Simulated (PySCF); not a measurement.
Theoretical values (PySCF): GIAO PBE0/pcSseg-1 shieldings, GFN2-xTB structure. No relativistic terms, no solvent model, fast rotation and ring inversion assumed for equivalent nuclei, a single conformation.

Chemical shifts δ = σref − σ; ¹H (31.72 ppm) and ¹³C (186.93 ppm) vs TMS, all at this level. Acid and N–H amide carbonyl carbons lie up to 10 ppm further downfield in solution (hydrogen bonding). Shifts are as computed. Against solution values, carbons near 30 ppm lie about +3 ppm off and those near 130 ppm about +5 ppm. Of 1309 compounds with measured shifts, 239 miss one by over three times the rms of a fit or turn the order of signals round; such compounds aren't used in these exercises. OH and NH positions are gas-phase values without hydrogen bonding to other molecules.

(1) Order these molecules by the shift of their most shielded carbon, lowest δ first.
A. C#C/C(F)=C\CC
B. C=C[C@@H]1C=C[C@H]1F
C. CC(=O)O[C@H]1C=C1C(=O)O
D. C1OC[SiH2]1

(2) Order these molecules by the shift of their most deshielded carbon, lowest δ first.
A. C1OC[SiH2]1
B. CC(=O)O[C@H]1C=C1C(=O)O
C. C#C/C(F)=C\CC

(3) How many ¹³C and ¹H signals does each give (equivalence by symmetry and fast rotation, but not about amide C–N or C=N bonds)? `C1OC[SiH2]1`, `C#C/C(F)=C\CC`, `C=C[C@@H]1C=C[C@H]1F`, `CC(=O)O[C@H]1C=C1C(=O)O`

Answers

(1) A (16.7 ppm, methyl carbon), C (23.5 ppm, methyl carbon α to a carbonyl), B (61.0 ppm, allylic sp3 CH), D (65.5 ppm, sp3 CH2 bonded to O and Si).

(2) A (65.5 ppm, sp3 CH2 bonded to O and Si), C (150.7 ppm, fully substituted alkene carbon), B (176.1 ppm, ester carbonyl carbon).

(3) C1OC[SiH2]1: 1 C, 2 H; C#C/C(F)=C\CC: 6 C, 4 H; C=C[C@@H]1C=C[C@H]1F: 6 C, 7 H; CC(=O)O[C@H]1C=C1C(=O)O: 6 C, 4 H.

Time and hardware: 4 timed runs behind this (PBE0/pcSseg-1 NMR shielding; inputs of 10 to 16 atoms) needed 6.4 to 65 s of wall time each, on one thread of various Arm Neoverse processors. The hosts were shared, so the times are rough.
